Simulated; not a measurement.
Al(PMe3)H3 (C₃H₁₂AlP). The state is a singlet with charge 0. Geometry r2SCAN-D4/def2-SVP.

```csv
atom,x (Å),y (Å),z (Å)
Al1,-1.2403,-1.9722,0.7144
C2,1.7716,0.0162,0.4883
C3,0.0505,0.2641,-1.8184
C4,-0.6448,1.5903,0.6517
P5,0.0096,0.0129,-0.0061
H6,2.2884,0.9267,0.1453
H7,2.2676,-0.8688,0.0618
H8,1.8387,-0.0519,1.5846
H9,0.5102,-0.6153,-2.2943
H10,-0.9802,0.3536,-2.1934
H11,0.6193,1.1675,-2.0909
H12,-1.6904,1.7091,0.3296
H13,-0.6297,1.5562,1.7515
H14,-0.0538,2.4524,0.3035
H15,-1.0477,-1.8316,2.3060
H16,-0.3854,-3.1078,-0.0399
H17,-2.6834,-1.6016,0.1062
```

Another isomer (singlet) lies 0.07 eV lower at PBE-D4/def2-SVP; other spin states weren't run for this one.

Q: Estimate the orbital energies around the gap (eV) with PBE-D4/def2-SVP, PBE-D4/def2-TZVP, r2SCAN-D4/def2-TZVP, BHLYP-D4/def2-TZVP, CAM-B3LYP-D4/def2-TZVP.

A: 
```
orbital  PBE-D4/def2-SVP  PBE-D4/def2-TZVP  r2SCAN-D4/def2-TZVP  BHLYP-D4/def2-TZVP  CAM-B3LYP-D4/def2-TZVP
 HOMO−5            -9.27             -9.32                -9.66              -12.24                  -12.45
 HOMO−4            -8.97             -8.94                -9.27              -11.56                  -11.69
 HOMO−3            -8.97             -8.94                -9.27              -11.56                  -11.69
 HOMO−2            -6.52             -6.52                -6.77               -8.77                   -9.00
 HOMO−1            -6.06             -6.13                -6.43               -8.55                   -8.77
   HOMO            -6.06             -6.13                -6.43               -8.55                   -8.77
   LUMO             0.01             -0.34                -0.03                1.01                    1.17
 LUMO+1             0.02             -0.32                -0.02                1.47                    1.60
 LUMO+2             0.02             -0.32                 0.27                1.47                    1.60
 LUMO+3             0.64              0.34                 0.95                1.80                    1.94
 LUMO+4             1.38              0.93                 1.56                2.56                    2.68
 LUMO+5             1.66              1.26                 1.82                2.89                    2.99
```

Wall times with 17 atoms in the input: PBE-D4/def2-SVP single point, 0.95 s; PBE-D4/def2-TZVP single point, 1.8 s; BHLYP-D4/def2-TZVP single point, 2.1 s; r2SCAN-D4/def2-TZVP single point, 2.5 s; CAM-B3LYP-D4/def2-TZVP single point, 2.5 s. They ran on 4 threads of Intel Xeon 6975P-C. Launch command: `dft run in.yaml --threads 4 --pin off --events-out ev --progress --plain --max-ram 8704MiB`. The times give a sense of scale, and aren't a controlled comparison. The hosts were shared, so the times are rough. The program was a development build.
